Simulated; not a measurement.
# Energy profile

The step: CH₇NOSi ([CH3][NH][SiH2][OH]) → CH₅N ([CH3][NH2]) + SiH₂O ([O][SiH2]) (still joined by a long Si–N bond); bonds formed: N2–H5; bonds broken: O4–H5; bonds weakened to dative contacts: Si1–N2 (atoms numbered as in the saddle structure below).

Si1  (-1.078, 0.716, 0.780)
N2  (0.315, -0.414, 0.298)
C3  (0.767, -0.555, -1.084)
O4  (0.024, 1.629, 1.459)
H5  (0.721, 0.561, 0.934)
H6  (-1.752, 1.140, -0.479)
H7  (-2.039, -0.059, 1.611)
H8  (0.387, -1.283, 0.815)
H9  (0.132, -1.242, -1.648)
H10  (0.728, 0.422, -1.567)
H11  (1.797, -0.915, -1.120)
(Å)

Electronic energies by CCSD(T) at an estimated basis limit (MP2 extrapolated from triple and quadruple zeta, plus CCSD(T) − MP2 in triple zeta), on PBE0-D4/def2-TZVP structures; CH7NOSi, closed shell; no counterpoise correction. Basis: def2-TZVPP and def2-QZVPP; cores frozen in the correlated methods. Extrapolation: Hartree–Fock as exp(−7.88 √X), correlation as X^−2.97.

Q: Give the profile in kcal/mol, counted from the start structure. (An estimate is asked for; the value comes from the calculation.)

A: Computed:
```tsv
point	kcal/mol
start structure	0.00
saddle	39.99
end structure	26.34
separated: SiH2O (linked as [O][SiH2]; Si1, O4, H6, H7; singlet) + CH5N (linked as [CH3][NH2]; N2, C3, H5, H8, H9, H10, H11; singlet)	61.86
```

The T1 diagnostic stays at or below 0.023.

For scale, one of the runs: CCSD(T)/def2-TZVPP, 233 basis functions (an equivalent command: `dft run in.yaml --threads 4`). Time: 98 s of wall clock on 4 CPU threads; the host was shared. Peak host memory: 4.2 GiB.
